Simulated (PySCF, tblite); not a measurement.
Isomers of C7H13P, one GFN2-xTB conformer each. Single-point energies are computed at PBE0/pcSseg-1 (PySCF, gas phase, no added dispersion term), electronic only.

```tsv
SMILES	GFN2-xTB relative energy (kcal/mol)
C=C/P=C\C(C)(C)C	40.6
C=CCP(C)C(=C)C	40.3
CC(C)P1C=CCC1	10.7
CC1=C(C)CP(C)C1	0.0
CCC1=C(C)CPC1	1.3
C=C[P@@](=C)(C)/C=C\C	74.6
CCC1=C(C)CCP1	2.6
C/C=C\P1[C@@H](C)[C@@H]1C	28.4
CC#CPCC(C)C	35.4
```

Conformers: `[CH2:1]=[CH:2]/[P:3]=[CH:4]\[C:5]([CH3:6])([CH3:7])[CH3:8]` with C1–C2–P3–C4 -134°; `[CH2:1]=[CH:2][CH2:3][P:4]([CH3:5])[C:6](=[CH2:7])[CH3:8]` with C1–C2–C3–P4 98°, C2–C3–P4–C5 65°, C3–P4–C6–C7 -120°; `[CH3:1][CH:2]([CH3:3])[P:4]1[CH:5]=[CH:6][CH2:7][CH2:8]1` with C1–C2–P4–C5 172°, C2–P4–C5–C6 -92°, C5–C6–C7–C8 -12°, C6–C7–C8–P4 17°, C2–P4–C8–C7 83°; `[CH3:1][C:2]1=[C:3]([CH3:4])[CH2:5][P:6]([CH3:7])[CH2:8]1` with C2–C3–C5–P6 14°, C3–C5–P6–C7 80°, C5–P6–C8–C2 18°, C1–C2–C8–P6 168°; `[CH3:1][CH2:2][C:3]1=[C:4]([CH3:5])[CH2:6][PH:7][CH2:8]1` with C1–C2–C3–C4 -88°, C3–C4–C6–P7 -17°, C4–C6–P7–C8 22°, C6–P7–C8–C3 -22°, C2–C3–C8–P7 -163°; `[CH2:1]=[CH:2][P@@:3](=[CH2:4])([CH3:5])/[CH:6]=[CH:7]\[CH3:8]` with C1–C2–P3–C4 -17°, C2–P3–C6–C7 61°; `[CH3:1][CH2:2][C:3]1=[C:4]([CH3:5])[CH2:6][CH2:7][PH:8]1` with C1–C2–C3–C4 -101°, C3–C4–C6–C7 -20°, C4–C6–C7–P8 28°, C6–C7–P8–C3 -23°, C2–C3–P8–C7 -165°; `[CH3:1]/[CH:2]=[CH:3]\[P:4]1[C@@H:5]([CH3:6])[C@@H:7]1[CH3:8]` with C2–C3–P4–C5 150°; `[CH3:1][C:2]#[C:3][PH:4][CH2:5][CH:6]([CH3:7])[CH3:8]` with C3–P4–C5–C6 -92°, P4–C5–C6–C7 60°.

Task: What does PBE0/pcSseg-1 give for the same structures?

Result: 
```json
{"SMILES": "CC1=C(C)CP(C)C1", "PBE0/pcSseg-1 E (Eh)": "-615.40693", "PBE0/pcSseg-1 (kcal/mol)": "0.0", "GFN2-xTB (kcal/mol)": "0.0", "point group": "Cs"}
{"SMILES": "CCC1=C(C)CPC1", "PBE0/pcSseg-1 E (Eh)": "-615.39763", "PBE0/pcSseg-1 (kcal/mol)": "5.8", "GFN2-xTB (kcal/mol)": "1.3", "point group": "C1"}
{"SMILES": "CCC1=C(C)CCP1", "PBE0/pcSseg-1 E (Eh)": "-615.39660", "PBE0/pcSseg-1 (kcal/mol)": "6.5", "GFN2-xTB (kcal/mol)": "2.6", "point group": "C1"}
{"SMILES": "CC(C)P1C=CCC1", "PBE0/pcSseg-1 E (Eh)": "-615.39201", "PBE0/pcSseg-1 (kcal/mol)": "9.4", "GFN2-xTB (kcal/mol)": "10.7", "point group": "C1"}
{"SMILES": "C/C=C\\P1[C@@H](C)[C@@H]1C", "PBE0/pcSseg-1 E (Eh)": "-615.36711", "PBE0/pcSseg-1 (kcal/mol)": "25.0", "GFN2-xTB (kcal/mol)": "28.4", "point group": "C1"}
{"SMILES": "C=CCP(C)C(=C)C", "PBE0/pcSseg-1 E (Eh)": "-615.35686", "PBE0/pcSseg-1 (kcal/mol)": "31.4", "GFN2-xTB (kcal/mol)": "40.3", "point group": "C1"}
{"SMILES": "C=C/P=C\\C(C)(C)C", "PBE0/pcSseg-1 E (Eh)": "-615.34782", "PBE0/pcSseg-1 (kcal/mol)": "37.1", "GFN2-xTB (kcal/mol)": "40.6", "point group": "C1"}
{"SMILES": "CC#CPCC(C)C", "PBE0/pcSseg-1 E (Eh)": "-615.34253", "PBE0/pcSseg-1 (kcal/mol)": "40.4", "GFN2-xTB (kcal/mol)": "35.4", "point group": "C1"}
{"SMILES": "C=C[P@@](=C)(C)/C=C\\C", "PBE0/pcSseg-1 E (Eh)": "-615.29810", "PBE0/pcSseg-1 (kcal/mol)": "68.3", "GFN2-xTB (kcal/mol)": "74.6", "point group": "C1"}
```

Both levels put the same isomer lowest; measured from each level's own lowest isomer, the values differ by up to 8.9 kcal/mol (C=CCP(C)C(=C)C: 40.3 against 31.4). Neighbours under 2.5 kcal/mol apart (CCC1=C(C)CPC1 and CCC1=C(C)CCP1) can change places with a better method, another conformer or zero-point energy.

Task: Which frontier levels, dipoles and rotational constants go with these structures?

Result: 
```csv
SMILES,"HOMO (eV, PBE0/pcSseg-1)",LUMO (eV),dipole (D),"A, B, C (MHz)"
CC1=C(C)CP(C)C1,-6.46,0.71,1.61,"2461, 1390, 1095"
CCC1=C(C)CPC1,-6.47,0.52,1.69,"2393, 1324, 959.6"
CCC1=C(C)CCP1,-6.36,0.31,1.69,"2025, 1620, 1011"
CC(C)P1C=CCC1,-6.32,-0.02,1.66,"2822, 1315, 1116"
C/C=C\P1[C@@H](C)[C@@H]1C,-6.49,-0.09,1.41,"3078, 1067, 932.5"
C=CCP(C)C(=C)C,-6.41,-0.13,1.07,"2904, 1041, 848.9"
C=C/P=C\C(C)(C)C,-6.82,-1.59,1.67,"2829, 1056, 942.4"
CC#CPCC(C)C,-6.57,0.28,1.58,"2833, 893.9, 750.5"
C=C[P@@](=C)(C)/C=C\C,-5.11,-0.58,3.05,"2075, 1401, 1116"
```

Task: What happens when harmonic zero-point energies from GFN2-xTB frequencies are added?

Result: 
| SMILES | ZPE (kcal/mol) | electronic (kcal/mol) | with ZPE (kcal/mol) |
| --- | --- | --- | --- |
| CC1=C(C)CP(C)C1 | 112.1 | 0.0 | 0.0 |
| CCC1=C(C)CPC1 | 112.2 | 5.8 | 6.0 |
| CCC1=C(C)CCP1 | 112.4 | 6.5 | 6.8 |
| CC(C)P1C=CCC1 | 113.2 | 9.4 | 10.5 |
| C/C=C\P1[C@@H](C)[C@@H]1C | 112.0 | 25.0 | 24.9 |
| C=CCP(C)C(=C)C | 110.3 | 31.4 | 29.7 |
| C=C/P=C\C(C)(C)C | 112.0 | 37.1 | 37.0 |
| CC#CPCC(C)C | 110.6 | 40.4 | 38.9 |
| C=C[P@@](=C)(C)/C=C\C | 107.7 | 68.3 | 63.9 |

The zero-point energies span 5.5 kcal/mol. The order is unchanged.

Wall-clock times with 21 atoms in the input, where recorded: PBE0/pcSseg-1 NMR shielding in PySCF (9 runs), 29 s to 1.9 min each. They ran on one thread of various AMD EPYC, Arm Neoverse and Intel Xeon processors (where recorded). Some hosts were shared, so the times are rough.
